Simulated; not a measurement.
The numbers below are computed, except where a source is named.
Task: Ds, configuration [Rn] 5f14 6d9 7s1 (a chosen configuration; the ground configuration is not known). Code: a radial shooting solver on a logarithmic mesh with Libxc functionals. Model: scalar-relativistic Kohn-Sham, LDA (Slater exchange, Perdew-Zunger correlation), spin-polarised, spherical densities, finite nucleus; open shells are filled with parallel spins first (spin-orbit coupling, left out, can overturn this in heavy ions); Fermi nuclear charge, rms radius 6.05 fm (estimated from 0.836 A^(1/3) + 0.57 fm). Some entries of the table are withheld. Estimate them.

orbital  occ.  eigenvalue (eV)  <r^2> (bohr^2)
1s up       1        -182787.1       0.0001502
1s down     1        -182787.0       0.0001502
2s up       1        -36871.88        0.002188
2s down     1        -36871.84        0.002188
2p up       3        -28082.86        0.002233
2p down     3        -28082.82        0.002233
3s up       1        -9825.002         0.01420
3s down     1        -9824.981         0.01420
3p up       3        -7473.641         0.01681
3p down     3        -7473.619         0.01681
3d up       5        -5986.066         0.01432
3d down     5        -5986.037         0.01432
4s up       1        -2769.486         0.06354
4s down     1        -2769.452         0.06354
4p up       3        -2007.898         0.07964
4p down     3        -2007.863         0.07964
4d up       5        -1441.951         0.08588
4d down     5        -1441.912         0.08588
4f up       7        -907.9377         0.07807
4f down     7        -907.9008         0.07806
5s up       1        -699.7778          0.2466
5s down     1        -699.7092          0.2466
5p up       3        -446.9743          0.3294
5p down     3        -446.9045          0.3293
5d up       5        -242.8068          0.4268
5d down     5        -242.7255          0.4267
6s up       1        -118.6178           1.059
6s down     1        -118.3579           1.057
5f up       7         -55.9002          0.6622
5f down     7         -55.7587          0.6604
6p up       3              (1)           1.698
6p down     3              (2)           1.690
7s up       1              (3)             (4)
7s down     0              (5)             (6)
6d up       5          -6.2818           4.470
6d down     4          -5.5341           4.517

Result: 
(1) 6p up eigenvalue (eV): -53.2083
(2) 6p down eigenvalue (eV): -52.7436
(3) 7s up eigenvalue (eV): -8.5980
(4) 7s up <r^2> (bohr^2): 7.867
(5) 7s down eigenvalue (eV): -7.8115
(6) 7s down <r^2> (bohr^2): 8.102

Cost: the calculation behind this needed 0.48 s on one thread (processor not recorded).
